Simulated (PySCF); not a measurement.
H₈Al₂N₂, singlet, at a GFN2-xTB geometry (such geometries of metal compounds can be far from the true shape). Base run: BLYP/STO-3G (PySCF).

Input for PySCF:
```python
from pyscf import gto, scf, dft

mol = gto.Mole()
mol.atom = '''
    Al    1.399493   -0.054265   -0.082748
    Al   -1.401114    0.052967   -0.049454
    N     0.053378    1.372656    0.069067
    H     0.076608    2.174809   -0.560434
    H     0.079746    1.767903    1.014101
    H     2.233194   -0.072631    1.225117
    H     2.028186   -0.092765   -1.492921
    N    -0.051338   -1.371023    0.097289
    H    -0.089804   -2.185373   -0.515584
    H    -0.054429   -1.747634    1.050264
    H    -2.202497    0.097205    1.277850
    H    -2.064208    0.063927   -1.444270
'''
mol.basis = 'sto-3g'
mol.charge = 0
mol.spin = 0
mol.verbose = 4
mol.build()

mf = dft.RKS(mol)
mf.xc = 'blyp'
mf.kernel()
mf.analyze()
```

Each row names what was changed in the base input (with any setting that the change needs).

```json
[
 {"change": "base", "ΔE vs base (mEh)": "0.000", "grid points": "144632", "electrons on the grid": "47.99999"},
 {"change": "grids.level = 1", "ΔE vs base (mEh)": "-0.030", "grid points": "42720", "electrons on the grid": "47.99985"},
 {"change": "grids.radi_method = mura_knowles", "ΔE vs base (mEh)": "0.000", "grid points": "136688", "electrons on the grid": "47.99999"},
 {"change": "grids.level = 0", "ΔE vs base (mEh)": "-43.840", "grid points": "10336", "electrons on the grid": "48.01083"},
 {"change": "grids.radi_method = gauss_chebyshev", "ΔE vs base (mEh)": "0.000", "grid points": "141224", "electrons on the grid": "47.99999"},
 {"change": "grids.prune = dft.gen_grid.treutler_prune", "ΔE vs base (mEh)": "0.000", "grid points": "127496", "electrons on the grid": "47.99999"},
 {"change": "grids.level = 5", "ΔE vs base (mEh)": "-0.005", "grid points": "358648", "electrons on the grid": "48.00000"},
 {"change": "grids.atom_grid = (50, 194)", "ΔE vs base (mEh)": "-0.027", "grid points": "78888", "electrons on the grid": "47.99984"},
 {"change": "grids.atom_grid = (150, 974)", "ΔE vs base (mEh)": "-0.005", "grid points": "966720", "electrons on the grid": "48.00000"},
 {"change": "grids.radi_method = delley", "ΔE vs base (mEh)": "0.000", "grid points": "154328", "electrons on the grid": "47.99999"},
 {"change": "small_rho_cutoff = 0", "ΔE vs base (mEh)": "0.000", "grid points": "144632", "electrons on the grid": "47.99999"}
]
```
